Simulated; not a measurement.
Coherent X-ray form factor from a spherical all-electron density. Calculated with a radial shooting solver on a logarithmic mesh with Libxc functionals: scalar-relativistic Kohn-Sham, LDA (Slater exchange, VWN5 correlation), spin-polarised, spherical densities, finite nucleus; Fermi nuclear charge, rms radius of each element as measured or else 0.836 A^(1/3) + 0.57 fm.

sin(theta)/lambda (1/angstrom)  f0 (electrons)
0.05                                    55.915
0.1                                     55.663
0.15                                    55.246
0.2                                     54.670
0.25                                    53.943
0.3                                     53.074
0.4                                     50.955
0.5                                     48.417
0.6                                     45.577
0.8                                     39.461
1                                       33.465
1.25                                    27.023
1.5                                     22.173
2                                       16.553

The species is in the configuration that NIST lists as its ground one. Which atom or ion scatters so?

Answer. The radium ion Ra32+, [Kr] 4d10 4f10. Extrapolating in s^2 from the first two rows gives f0(0) = 56.0, near the electron count 56; among species with that count, the fall with angle is slower the higher Z, and the table is that of Z = 88; from so few rows the species is fixed only to a neighbour or two.

Run time: the run behind this needed 0.23 s of wall time on one thread (processor not recorded).
